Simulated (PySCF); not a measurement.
Someone meant to run PySCF with MP2/STO-3G on trisilylphosphine (H9PSi3), singlet, geometry from GFN2-xTB.

PySCF was given this input:
```python
from pyscf import gto, scf, mp

mol = gto.M(
    atom='''
Si   -0.731504    1.823058   -0.407917
P     0.188212   -0.173504   -0.737277
Si    1.864737   -0.162405    0.722091
Si   -1.275283   -1.529703    0.242275
H     0.236601    2.814525   -0.869990
H    -1.054774    2.071249    1.000379
H    -1.955103    1.860164   -1.204897
H     2.822957    0.836621    0.255715
H     2.443405   -1.503574    0.709543
H     1.428875    0.171890    2.081382
H    -0.684659   -2.865665    0.231555
H    -2.496811   -1.479831   -0.557180
H    -1.574971   -1.136111    1.622375
''',
    basis='sto-3g',
    charge=1,
    spin=0,
    verbose=4,
)

mf = scf.RHF(mol)
mf.kernel()

pt = mp.MP2(mf)
pt.kernel()
print('E(MP2) = %.10f' % pt.e_tot)
mf.analyze()
```

The log (banner, timings and long lists left out):

```
Traceback (most recent call last):
  File "input.py", line 3, in <module>
  File "site-packages/pyscf/gto/mole.py", line 119, in M
  File "site-packages/pyscf/gto/mole.py", line 2604, in build
  File "site-packages/pyscf/gto/mole.py", line 2392, in nelec
RuntimeError: Electron number 65 and spin 0 are not consistent
Note mol.spin = 2S = Nalpha - Nbeta, not 2S+1
```

Task: Find the mistake and give the fix.

Result: The charge was typed as 1. The program stops before any SCF cycle: `RuntimeError: Electron number 65 and spin 0 are not consistent`. Mend: charge=0.
```diff
     basis='sto-3g',
-    charge=1,
+    charge=0,
     spin=0,
```
The mended run converges to -1199.16444 Eh.
